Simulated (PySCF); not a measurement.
Molecule: `C(CC#N)C=[Se]`, C$_{4}$H$_{5}$NSe.

Structure with atom numbers: `[N:1]#[C:2][CH2:3][CH2:4][CH:5]=[Se:6]`; H(Xn) means a hydrogen on atom n.

Geometry PBE0-D3(BJ)/def2-SVP throughout; GIAO in PySCF 2.14, gas phase, one conformer, non-relativistic; equivalent atoms averaged; functional PBE0.

(1) How do the absolute shieldings σ depend on the basis set? (ppm; last column core-seconds on shared hosts with different chips, so compare them loosely)

(2) Which nucleus moves most, in ppm?

(3) Taking the largest basis, def2-TZVP (233 functions), as the yardstick, rank the others by their worst heavy-atom deviation.

Results:

(1) 
```
basis set  functions     N1      C5     C2     C4     C3      Se6  H(C5)  H(C4)  H(C3)  core-s
   STO-3G         48   68.3    23.1  141.5  192.8  210.4    606.6  20.60  29.35  30.40     3.4
    6-31G         82   -9.1   -78.7   83.0  147.3  181.0   -507.0  19.22  28.93  30.04     6.7
   6-31G*        112   -4.6   -76.1   85.9  144.4  177.6   -510.1  19.45  28.57  29.75     8.9
  cc-pVDZ        122   -9.6   -82.3   83.4  144.3  178.7   -636.4  18.98  27.95  29.11      11
 def2-SVP        127  -13.7   -83.7   81.2  144.3  178.7   -870.1  19.22  28.12  29.24      11
 pcSseg-1        151  -44.9  -108.1   61.3  130.3  166.8  -1063.3  19.00  27.89  28.97      14
def2-TZVP        233  -34.6  -105.4   63.9  132.1  168.7   -789.7  18.94  27.94  29.14      28
```

(2) Se6 (selenium bonded to C): from -1063.3 ppm with pcSseg-1 to 606.6 ppm with STO-3G. The smallest spread is 1.43 ppm, at H(C3). Proton shifts span only some 12 ppm, so a few tenths of a ppm matter as much there as several ppm in carbon.

(3) def2-SVP 80.4 ppm (127 functions), cc-pVDZ 153.3 ppm (122 functions), pcSseg-1 273.6 ppm (151 functions), 6-31G* 279.6 ppm (112 functions), 6-31G 282.8 ppm (82 functions), STO-3G 1396.4 ppm (48 functions).

Relativistic effects, spin–orbit coupling among them, are left out; they matter for Se and for the light atoms bonded to it.

A small basis that lands close on one nucleus may do so by chance; judge by the trend and by all nuclei.
